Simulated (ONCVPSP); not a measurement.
How hard is this Pd ONCV potential?

* Element: Pd
* Generator: ONCVPSP 4.0.1
* Type: optimised norm-conserving Vanderbilt (ONCV)
* Functional: PBE
* Relativity: scalar-relativistic
* Frozen core: [Ar] 3d10
* Valence charge: 18
* Reference configuration: 4s2 4p6 4d10
* Partial waves: 4s: rc 1.30 bohr, ncon 4, nbas 7, qcut 9.1 1/bohr, 2 projectors, debl 3.2 Ha; 4p: rc 1.20 bohr, ncon 4, nbas 9, qcut 6 1/bohr, 2 projectors, debl 0.6 Ha; 4d: rc 2.05 bohr, ncon 3, nbas 7, qcut 7 1/bohr, 2 projectors, debl 1.5 Ha
* Local potential: polynomial inside 0.95 bohr (lpopt 5, dvloc0 -2 Ha)
* Core correction: Teter function, fcfact 4.75, rcfact 1.55

In the p channel the program set the typed energies aside and used -1.882, 0.250 Ha.

Q: For each optimised wave give the share of its norm inside rc, the residual kinetic energy above qcut (Ha) and the cutoffs (Ha) for errors of 10, 1, 0.1 and 0.01 mHa per electron.

A:

```
         wave  norm inside rc  residual KE  10 mHa  1 mHa  0.1 mHa  0.01 mHa
           4s           0.866      1.5e-05    26.2   32.7     37.3      47.1
s projector 2           0.054      1.0e-05    22.2   30.2     36.2      42.3
           4p           0.705      3.0e-03    13.0   76.2    183.6     234.5
p projector 2           0.046      4.5e-04    10.3   14.3     45.5     145.9
           4d           0.782      4.4e-06    15.3   18.7     21.3      23.6
d projector 2           0.103      1.1e-05    15.0   18.9     21.9      25.2
```

The occupied waves need 76 Ha and 184 Ha for 1 and 0.1 mHa. 2 of 4 tests not solved or not reliable.

The ONCVPSP run behind this took 2.6 s of wall time on one thread (processor not recorded).
